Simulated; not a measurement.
Coupled-cluster diagnostics for the cluster GeI2 (the lowest singlet isomer of a short search).

Geometry of the singlet (B3LYP-D4/def2-TZVP):

```xyz
3

Ge   -0.8351    0.2555    0.6269
I    -0.8535   -0.7243   -1.7635
I     1.6886    0.4688    1.1366
```

In the def2 sets I takes a core potential; there is no spin–orbit coupling. Correlated methods freeze 17 core orbitals; core or outer-core shells of Ge, I are correlated, in sets that lack core-valence functions. The structure comes from a short search, and lower isomers may exist.

Question: Estimate the CCSD(T) correlation energy, the shares of MP2 and (T), T1 and the reference's ⟨S²⟩ for: charge 0, singlet, own geometry in def2-TZVPP; and the rough time on 4 threads of Arm Neoverse V2 on a shared host.

Answer: 
```csv
state,basis,correlation (eV),MP2 share (%),(T) share (%),T1,⟨S²⟩ (pure),wall time
"charge 0, singlet, own geometry",def2-TZVPP,-32.223,102.4,2.8,0.012,0.00 (0.00),6.5 s
```
Customary marks for T1 are 0.02 (closed shells), 0.045 (open shells) and about 0.05 (3d metals). T1 stays under 0.02 throughout.
